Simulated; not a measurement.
Reactions of `C#C[CH](O)[GeH3]`.

Program: an electronic-structure code. Geometries: PBE0-D4/def2-TZVP. ΔE: electronic, gas phase. CCSD(T)/CBS is the MP2 limit (def2-TZVPP, def2-QZVPP) plus CCSD(T) − MP2 in def2-TZVPP, frozen cores. This one scheme is used for every species. For Ge outer-core shells are correlated without core-valence functions, which leaves a few kJ/mol of doubt a bond. Scalar relativity is left out up to krypton. Each species was taken in one conformer, which may not be the lowest.

Problem. Order these by ΔE at CCSD(T)/CBS, lowest first. (Best estimate.)
A. `C#C[CH](O)[GeH3]` + `CCN[SiH2]Cl` → `CC[N]([GeH3])[SiH2]Cl` + `C#CCO`
B. `C#C[CH](O)[GeH3]` + `C[SiH2]SS` → `C#CSS[SiH2]C` + `O[CH2][GeH3]`
C. `C#C[CH](O)[GeH3]` + BH₃ → `B[CH](O)[GeH3]` + `C#C`
D. `C#C[CH](O)[GeH3]` + `O[SiH2]S` → `O[SiH2][S][GeH3]` + `C#CCO`
E. `C#C[CH](O)[GeH3]` + `CO[SiH](O)F` → `CO[SiH](F)[O][GeH3]` + `C#CCO`
F. `C#C[CH](O)[GeH3]` + `OPO` → `O[P](O)[GeH3]` + `C#CCO`

Solution. D (-69.4 kJ/mol), E (-61.0 kJ/mol), C (-45.7 kJ/mol), A (-32.4 kJ/mol), F (-24.3 kJ/mol), B (+18.6 kJ/mol).

Largest T1 diagnostic: 0.014, for `O[P](O)[GeH3]`.

Wall-clock times of runs on species here: PBE0-D4/def2-TZVP vibrational analysis (13 runs), 3.5 s to 3.6 min each. They ran on 2 to 4 threads of various AMD EPYC, Arm Neoverse and Intel Xeon processors (where recorded), plus one NVIDIA H100 GPU for 2 of the runs. Some shared hosts and GPUs; development build.
